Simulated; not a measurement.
Results of a calculation; reference values are marked as such.
Neutral osmium, 76 electrons, occupied as [Xe] 4f14 5d5 6s2 6p1 (not the ground configuration).

Code: a radial shooting solver on a logarithmic mesh with Libxc functionals. Model: scalar-relativistic Kohn-Sham, PBE, spin-polarised, spherical densities, point nucleus; open shells are filled with parallel spins first (spin-orbit coupling, left out, can overturn this in heavy ions).

Energy parts (eV):
| part | energy |
|---|---|
| total | -469499.77 |
| kinetic | 520514.01 |
| electron-nucleus | -1163433.94 |
| Hartree | 182621.47 |
| exchange-correlation | -9201.31 |

Orbitals (lengths in bohr, moments of r in powers of bohr; <r^-3> diverges for s and p1/2):
orbital  occ.  eigenvalue (eV)       <r^4>  <r^-3>
1s up       1        -73884.87   5.117e-07       -
1s down     1        -73884.86   5.117e-07       -
2s up       1        -12871.09  0.00007619       -
2s down     1        -12870.80  0.00007619       -
2p up       3        -11206.55  0.00006063   21900
2p down     3        -11206.32  0.00006063   21900
3s up       1        -2998.401    0.002781       -
3s down     1        -2998.303    0.002781       -
3p up       3        -2509.761    0.003018    4936
3p down     3        -2509.650    0.003018    4936
3d up       5        -1964.414    0.002326   625.9
3d down     5        -1964.210    0.002326   625.8
4s up       1        -636.0887     0.06411       -
4s down     1        -635.8109     0.06411       -
4p up       3        -475.8459     0.08564    1163
4p down     3        -475.5874     0.08555    1162
4d up       5        -277.0554      0.1230   127.2
4d down     5        -276.7509      0.1224   127.3
4f up       7         -56.2766      0.3280   22.87
4f down     7         -55.7394      0.3120   23.03
5s up       1         -96.6331       1.894       -
5s down     1         -94.2379       1.839       -
5p up       3         -56.0332       3.615   179.4
5p down     3         -52.9832       3.529   184.8
5d up       5         -10.7973       22.07   10.22
5d down     0          -7.3449       28.30   10.02
6s up       1          -8.8032       119.2       -
6s down     1          -6.6004       158.1       -
6p up       1          -2.7931       596.7   12.31
6p down     0          -1.5213        1016   8.617

The highest occupied level is 6p up at -2.793 eV. The configuration is held as typed, so some empty levels lie below it. Summed over all electrons, <r^2> = 76.29 bohr^2, which gives a Langevin (diamagnetic) susceptibility term of -60.4 x 10^-6 cm^3/mol. Spin moment in Bohr magnetons: 6. The density falls to 0.001 e/bohr^3 at r = 4.87 bohr.

The calculation behind this needed 0.41 s of wall time on one thread (processor not recorded).
